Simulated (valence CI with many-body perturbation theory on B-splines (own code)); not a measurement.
The numbers below are computed, except where a source is named.
**Fl82+: input, log and results**

Level of theory: valence CI with perturbative core correlation (CI+MBPT): four valence electrons over a frozen Dirac-Fock core [Ar] 3d10, a basis of 11 s, 11 p, 9 d, 7 f, 5 g, 2 h, 1 i functions for each j, with the one-electron correlation potential Σ1 (screened to all orders), the two-electron term Σ2, the three-electron term Σ3, Breit, model QED; selected single and double excitations, second order for the rest (own B-spline code, finite nucleus).

Command, and the settings that its task file holds:

```sh
python run_cv.py task.json out
```

```
atom Fl  Z=114  mass_number=290  rms_radius_fm=6.1036
core [Ar] 3d10
valence 4s2 4p2
avg = 1
basis = L
breit = 1
cap = 40000
capref = 1200
cscale = 1
de = 0.0
dress = 0
eps = 2e-08
h = 0.27
hh = 1
l2 = 3
lcore = 6
maxit = 60
n2 = 5
natural = 1
nlev = 60
nno = [7, 7, 6, 5, 4, 2, 1]
nroot = 26
nsp = [4, 4, 3, 2, 1, 0, 0]
pt2 = 1
qed = 1
rpa = 1
s1 = 1
s2 = 1
s3 = 1
screen = 1
tol = 2e-05
```

(1) Roughly how long does this run take on one core of Arm Neoverse V1, and how much memory?

Log. The first blocks belong to the next ion, which gives the ionisation energy. Fields: 2J, parity (1 odd), roots, reference size, generating configurations, candidates as configurations/state functions, variational space P, stored matrix elements, Davidson steps; e2 is the range of second-order energies in hartree. The first line gives the box (bohr), its intervals, the orbitals and the steps of their self-consistent field. Window is the range of levels sought, series limit the energy at which the first omitted orbital would enter, core excitation an estimate of the first excitation out of the core, left out the lowest levels not solved, and shifts from estimates the range by which levels moved from their first estimate, all in cm⁻¹.

```
rmax 1.8 intervals 54 orbitals 81 references ['4s2 4p2', '4s2 4p 4d', '4s 4p3', '4s2 4p 4f', '4s2 4d2'] scf 2 t 1.5
2J=1 par=1 roots 2 ref 23 generators 2 cand 2883/4179 P 1723/2590 nnz 1.3e+06 it 5
2J=1 par=1 roots 2 ref 23 generators 4 cand 3595/5442 P 2139/3245 nnz 2e+06 it 4
   second order: generators 9 cand 4368/6735 e2 -0.00001 -0.00000
reference levels 724, estimated 329, window 22887924 1/cm; series limit 43301950, core excitation 33540997
2J=0 par=0 roots 8 ref 39 generators 12 cand 22660/41515 P 5180/7998 nnz 4.1e+06 it 5
2J=0 par=0 roots 8 ref 39 generators 20 cand 26135/52777 P 9628/16277 nnz 1.5e+07 it 6
   second order: generators 28 cand 22945/47784 e2 -0.00004 -0.00000
2J=2 par=0 roots 12 ref 80 generators 11 cand 27383/118561 P 2636/7998 nnz 5.6e+06 it 5
2J=2 par=0 roots 12 ref 80 generators 24 cand 37802/180209 P 10339/39999 nnz 9.4e+07 it 8
   second order: generators 37 cand 37638/181374 e2 -0.00012 -0.00003
2J=4 par=0 roots 18 ref 114 generators 19 cand 32197/205901 P 2529/7991 nnz 5.9e+06 it 8
2J=4 par=0 roots 18 ref 114 generators 32 cand 36535/262333 P 9240/39999 nnz 9.1e+07 it 9
   second order: generators 43 cand 32528/254620 e2 -0.00081 -0.00015
2J=4 par=1 roots 12 ref 58 generators 14 cand 29395/171623 P 2414/7998 nnz 5.9e+06 it 5
2J=4 par=1 roots 12 ref 58 generators 24 cand 32256/209889 P 9528/39996 nnz 9.6e+07 it 8
   second order: generators 40 cand 27990/210410 e2 -0.00047 -0.00006
2J=2 par=1 roots 10 ref 46 generators 14 cand 28851/130981 P 2917/7998 nnz 5.5e+06 it 5
2J=2 par=1 roots 10 ref 46 generators 25 cand 31302/153663 P 10733/36224 nnz 7.8e+07 it 5
   second order: generators 36 cand 24910/135057 e2 -0.00019 -0.00001
2J=6 par=1 roots 9 ref 53 generators 13 cand 29718/195115 P 2605/7998 nnz 5.4e+06 it 5
2J=6 par=1 roots 9 ref 53 generators 22 cand 32386/241365 P 9280/39998 nnz 9.1e+07 it 5
   second order: generators 38 cand 28559/248095 e2 -0.00056 -0.00017
2J=6 par=0 roots 13 ref 99 generators 12 cand 26810/179146 P 2144/7992 nnz 6.3e+06 it 9
2J=6 par=0 roots 13 ref 99 generators 21 cand 32694/264905 P 7870/39994 nnz 9.6e+07 it 9
   second order: generators 31 cand 29853/261885 e2 -0.00061 -0.00030
2J=8 par=0 roots 8 ref 82 generators 10 cand 26101/179952 P 2403/7995 nnz 5.9e+06 it 5
2J=8 par=0 roots 8 ref 82 generators 19 cand 31578/262485 P 8078/40000 nnz 1e+08 it 7
   second order: generators 32 cand 31589/284360 e2 -0.00042 -0.00017
2J=8 par=1 roots 3 ref 37 generators 7 cand 24597/168199 P 2084/7998 nnz 6.2e+06 it 5
2J=8 par=1 roots 3 ref 37 generators 7 cand 23261/162732 P 6750/31297 nnz 7.5e+07 it 5
   second order: generators 17 cand 28367/215148 e2 -0.00021 -0.00005
2J=0 par=1 roots 5 ref 17 generators 9 cand 20216/33915 P 5169/8000 nnz 4.5e+06 it 5
2J=0 par=1 roots 5 ref 17 generators 16 cand 23438/43651 P 7951/12501 nnz 9.8e+06 it 5
   second order: generators 26 cand 30720/57219 e2 -0.00004 -0.00002
2J=10 par=0 roots 2 ref 47 generators 3 cand 13228/82108 P 2183/7994 nnz 7e+06 it 4
2J=10 par=0 roots 2 ref 47 generators 7 cand 18204/134404 P 5290/25406 nnz 6.1e+07 it 5
   second order: generators 12 cand 23134/179649 e2 -0.00010 -0.00007
left out: unestimated 24411561, estimated 25123015, shifts from estimates 0 to 128
operators 2.6
```

The Davidson iterations converged.

The last digits are not significant, and no measured levels were compared; by estimate large intervals hold to a few tenths of a per cent, small ones and those within an open d or f shell to about a per cent. The start configuration was taken from a lighter ion of the sequence.

| Property | Result |
| --- | --- |
| Valence energy | -1228.561 hartree |
| Ionisation energy | 8081.8 eV |
| Reference configurations for the orbitals | 4s2 4p2, 4s2 4p 4d, 4s 4p3, 4s2 4p 4f, 4s2 4d2 |
| Radial orbitals | 81 |
| Box radius | 1.799 bohr |
| Largest variational space | 40000 |
| Lowest levels | (4s^2 4p1/2^2) J=0 0.0, (4s^2 4p1/2 4p3/2) J=1 1055.9, (4s^2 4p1/2 4p3/2) J=2 1062.7, (4s 4p1/2^2 4p3/2) J=2 1271.2, (4s 4p1/2^2 4p3/2) J=1 1295.9, (4s^2 4p1/2 4d3/2) J=2 1358.6, (4s^2 4p1/2 4d3/2) J=1 1394.6, (4s^2 4p1/2 4d5/2) J=2 1563.3, (4s^2 4p1/2 4d5/2) J=3 1566.0, (4s 4p1/2^2 4d3/2) J=1 1576.3, (4s 4p1/2^2 4d3/2) J=2 1584.2, (4s 4p1/2^2 4d5/2) J=3 1776.4, (4s 4p1/2^2 4d5/2) J=2 1791.1, (4s^2 4p1/2 4f5/2) J=3 1879.0 eV |

Levels are named by their leading jj configuration (3d3/2^4 stands for four electrons in 3d with j = 3/2), which in mixed levels can hold well under half, so a name can repeat and another be missing.

Answers

(1) 3.8 min on 1 thread of Arm Neoverse V1 (shared host), peak memory 1.1 GiB.
